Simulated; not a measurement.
A set of 12 reactions (hydrogenolysis), with CCSD(T)/CBS values in kJ/mol:

```csv
reaction,ΔE
`O=C[Te]CS` + H₂ → `O=C[TeH]` + CH₃SH,-42.7
`FC(F)(F)C(F)(F)C(F)(F)C(F)(F)F` + H₂ → `FC(F)C(F)(F)F` + `FC(F)C(F)(F)F`,-89.5
`CC(C)(C)c1ccccc1C(=O)O` + H₂ → `O=C(O)c1ccccc1` + `CC(C)C`,-78.1
`[OH][Ge@H]1[SiH2][Si@H]1F` + H₂ → `F[SiH]1[SiH2][GeH2]1` + H₂O,-17.2
`O[CH](F)[SnH3]` + H₂ → `[SnH4]` + `OCF`,-62.7
`CC/C=C(\C)CC` + H₂ → `C/C=C(\C)CC` + CH₄,-67.9
`[OH][SnH]([F])[O][SiH3]` + H₂ → `[OH][SnH2][O][SiH3]` + H–F,46.2
`CB[C@@H]1O[C@@H]1N` + H₂ → `NC1CO1` + `BC`,0.9
`C[CH2][Ge][SH]` + H₂ → `[SH][GeH]` + `CC`,-29.5
`C=CCCC(C)C` + H₂ → `C=CCCCC` + CH₄,-61.3
`CCNC=O` + H₂ → `CNC=O` + CH₄,-59.3
`FC1N=C(Cl)O1` + H₂ → `ClC1=NCO1` + H–F,-79.6
```

Program: an electronic-structure code. Geometries: PBE0-D4/def2-TZVP. ΔE: electronic, gas phase. CBS: MP2 limit from def2 TZ/QZ plus the TZ coupled-cluster correction, frozen cores. This one scheme is used for every species. Double bonds are as drawn, so ΔE can hold a change between cis and trans. Functionals use def2-TZVPP. B3LYP here is the variant with VWN-RPA as its local correlation; programs differ in this. Elements past krypton have def2 core potentials. For Ge, Sn, Te outer-core shells are correlated without core-valence functions, which leaves a few kJ/mol of doubt a bond. Scalar relativity is left out up to krypton. One conformer a species, not always the lowest. Close contacts that the SMILES don't draw, and that count in the energies: N···B 1.74 Å in `CB[C@@H]1O[C@@H]1N`.

(1) Give the mean, mean absolute and largest difference (level minus CCSD(T)/CBS, kJ/mol) for: PBE-D4, B3LYP-D4, ωB97M-V, B2PLYP, PBE0, B3LYP, MP2/def2-TZVPP, SCS-MP2/def2-TZVPP, HF/def2-QZVPP, MP2/def2-QZVPP, SCS-MP2/def2-QZVPP, HF/CBS(def2), MP2/CBS(def2), CCSD/CBS(def2). (Estimate.)

The largest T1 diagnostic in the set is 0.016, for `O=C[TeH]` (customary mark 0.02).

CCSD(T)/CBS is a level of theory with its own doubt, and the functionals carry their triple-zeta basis error, so these figures describe this set and don't rank the functionals.

Answers

(1) Computed: 
```csv
level,mean,mean absolute,largest
PBE-D4,3.0,4.8,15.6
B3LYP-D4,-3.5,7.1,-14.2
ωB97M-V,-0.9,5.4,13.9
B2PLYP,-8.1,10.6,-23.0
PBE0,-9.9,11.3,-29.8
B3LYP,-15.4,17.6,-45.2
MP2/def2-TZVPP,4.1,5.1,16.6
SCS-MP2/def2-TZVPP,-1.8,3.7,-8.7
HF/def2-QZVPP,-31.7,32.8,-69.3
MP2/def2-QZVPP,4.8,5.3,15.1
SCS-MP2/def2-QZVPP,-1.3,2.7,-8.0
HF/CBS(def2),-31.6,32.7,-69.5
MP2/CBS(def2),5.3,6.2,14.3
CCSD/CBS(def2),-6.7,6.7,-13.2
```

Wall times of runs on species here (2 to 27 atoms): PBE-D4/def2-TZVPP single point (33 runs), 0.1 to 12 s each on 2 to 4 threads, plus one NVIDIA H100 GPU for 7 of the runs; B97M-V/def2-TZVPP single point (32 runs), 0.15 to 12 s each on 2 to 4 threads, plus one NVIDIA H100 GPU for 6 of the runs; MP2/def2-QZVPP single point (24 runs), 4.3 to 42 s each on 2 to 4 threads, plus one NVIDIA H100 GPU for 7 of the runs; PBE0-D4/def2-TZVP vibrational analysis (28 runs), 0.15 s to 4.2 min each on 2 to 4 threads, plus one NVIDIA H100 GPU for 2 of the runs. They ran on various AMD EPYC, Arm Neoverse and Intel Xeon processors (where recorded). Some hosts and some GPUs were shared, and the program was a development build.
